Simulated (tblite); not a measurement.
Species: C5H7O3S (charge -1).
Atom-mapped SMILES: `[CH2:1]=[CH:2]/[C:3](=[CH:4]\[CH3:5])[S:6](=[O:7])(=[O:8])[O-:9]` (hydrogens: H10, H11 on C1; H12 on C2; H13 on C4; H14, H15, H16 on C5)
Bond orders are those of one Lewis drawing.

Computed with GFN2-xTB (tblite), gas phase: Langevin dynamics at 300 K from the optimised GFN2-xTB geometry, time step 0.5 fs, friction 0.01 fs⁻¹, 2000 steps.

Start geometry:
```
atom  x, y, z in Å
C1      0.843    1.916   -1.080
C2     -0.124    1.103   -0.674
C3      0.143   -0.148   -0.014
C4     -0.701   -0.917    0.660
C5     -2.149   -0.662    0.960
S6      1.857   -0.772   -0.154
O7      2.679    0.199    0.568
O8      1.837   -2.093    0.475
O9      2.121   -0.813   -1.591
H10     0.634    2.844   -1.592
H11     1.869    1.655   -0.895
H12    -1.167    1.361   -0.857
H13    -0.291   -1.839    1.052
H14    -2.766   -1.448    0.522
H15    -2.314   -0.674    2.039
H16    -2.479    0.298    0.570
```

The statistics below take the 31 frames saved every 25 fs from 250 to 1000 fs; their kinetic temperature (all 3N coordinates) averages 296 K.

**Question.** How do the bond lengths spread?

**Answer.** 
```csv
bond,start (Å),mean (Å),standard deviation (Å),shortest (Å),longest (Å)
C1=C2,1.327,1.329,0.023,1.288,1.369
C2–C3,1.440,1.429,0.027,1.382,1.505
C3=C4,1.326,1.326,0.015,1.297,1.349
C4–C5,1.501,1.522,0.033,1.458,1.584
C3–S6,1.829,1.844,0.038,1.743,1.932
S6=O7,1.464,1.467,0.031,1.408,1.534
S6=O8,1.463,1.469,0.029,1.408,1.518
S6–O9,1.461,1.466,0.021,1.426,1.507
C1–H10,1.080,1.079,0.022,1.025,1.140
C1–H11,1.074,1.083,0.022,1.038,1.143
C2–H12,1.090,1.103,0.037,1.016,1.175
C4–H13,1.082,1.082,0.028,1.030,1.145
C5–H14,1.092,1.096,0.026,1.048,1.153
C5–H15,1.091,1.095,0.035,1.030,1.186
C5–H16,1.087,1.093,0.026,1.038,1.142
```

**Question.** Give the same statistics for bond angles, one of each kind among heavy atoms.

**Answer.** 
```
   angle  start (°)  mean (°)  standard deviation (°)  smallest (°)  largest (°)
C1–C2–C3      122.5     123.5                     3.5         116.0        130.5
C2–C3–C4      128.2     128.5                     3.1         122.4        134.9
C2–C3–S6      115.8     116.1                     4.8         106.8        128.1
C4–C3–S6      116.0     114.7                     3.6         107.2        123.8
C3–C4–C5      128.1     127.2                     3.5         120.8        135.2
C3–S6–O7      105.2     105.3                     3.9          94.3        112.1
C3–S6–O9      104.7     104.7                     4.1          97.2        113.7
O7–S6–O8      113.3     113.1                     3.1         104.1        120.5
O7–S6–O9      113.7     113.9                     3.0         108.5        120.5
```

**Question.** How far does each atom move about its mean position (frames aligned on the start, all atoms weighted alike), and what rms force does it feel?

**Answer.** 
```
atom  rms displacement (Å)  rms force (eV/Å)
  C1                  0.14              1.74
  C2                  0.12              2.25
  C3                  0.13              1.70
  C4                  0.11              1.53
  C5                  0.09              1.88
  S6                  0.10              2.51
  O7                  0.43              1.45
  O8                  0.41              1.49
  O9                  0.42              1.13
 H10                  0.18              0.85
 H11                  0.34              0.85
 H12                  0.33              1.16
 H13                  0.18              1.01
 H14                  0.90              0.97
 H15                  0.93              1.11
 H16                  0.88              0.94
```

The displacements run from 0.09 to 0.93 Å, the largest at H15.

**Question.** Follow the torsions C1–C2–C3–C4 and C2–C3–S6–O7 through every second one of these frames.

**Answer.** 
```json
{"t (fs)": "250", "C1–C2–C3–C4 (°)": "-150", "C2–C3–S6–O7 (°)": "55"}
{"t (fs)": "300", "C1–C2–C3–C4 (°)": "-152", "C2–C3–S6–O7 (°)": "47"}
{"t (fs)": "350", "C1–C2–C3–C4 (°)": "-164", "C2–C3–S6–O7 (°)": "55"}
{"t (fs)": "400", "C1–C2–C3–C4 (°)": "-172", "C2–C3–S6–O7 (°)": "67"}
{"t (fs)": "450", "C1–C2–C3–C4 (°)": "-162", "C2–C3–S6–O7 (°)": "69"}
{"t (fs)": "500", "C1–C2–C3–C4 (°)": "-161", "C2–C3–S6–O7 (°)": "68"}
{"t (fs)": "550", "C1–C2–C3–C4 (°)": "-163", "C2–C3–S6–O7 (°)": "47"}
{"t (fs)": "600", "C1–C2–C3–C4 (°)": "-149", "C2–C3–S6–O7 (°)": "37"}
{"t (fs)": "650", "C1–C2–C3–C4 (°)": "-155", "C2–C3–S6–O7 (°)": "46"}
{"t (fs)": "700", "C1–C2–C3–C4 (°)": "-151", "C2–C3–S6–O7 (°)": "46"}
{"t (fs)": "750", "C1–C2–C3–C4 (°)": "-134", "C2–C3–S6–O7 (°)": "41"}
{"t (fs)": "800", "C1–C2–C3–C4 (°)": "-129", "C2–C3–S6–O7 (°)": "30"}
{"t (fs)": "850", "C1–C2–C3–C4 (°)": "-130", "C2–C3–S6–O7 (°)": "31"}
{"t (fs)": "900", "C1–C2–C3–C4 (°)": "-148", "C2–C3–S6–O7 (°)": "24"}
{"t (fs)": "950", "C1–C2–C3–C4 (°)": "-164", "C2–C3–S6–O7 (°)": "20"}
{"t (fs)": "1000", "C1–C2–C3–C4 (°)": "-167", "C2–C3–S6–O7 (°)": "28"}
```

Largest departure from the start value over all these frames: C1–C2–C3–C4 68° (start 166°), C2–C3–S6–O7 46° (start 66°).

**Question.** How widely does the potential energy scatter, against a harmonic estimate?

**Answer.** Mean 0.55 eV above the start, standard deviation 0.115 eV, range 0.33 to 0.89 eV. For 42 classical harmonic modes at 300 K the canonical values are 42kT/2 = 0.54 eV and kT·√(42/2) = 0.118 eV.

The run is classical and short, so these are rough statistics of one trajectory.

The cost below is that of the whole dynamics run. The run took 11 s of wall time on an Arm Neoverse V2 with one thread, on a shared host, and the process peaked at 0.18 GiB of memory.
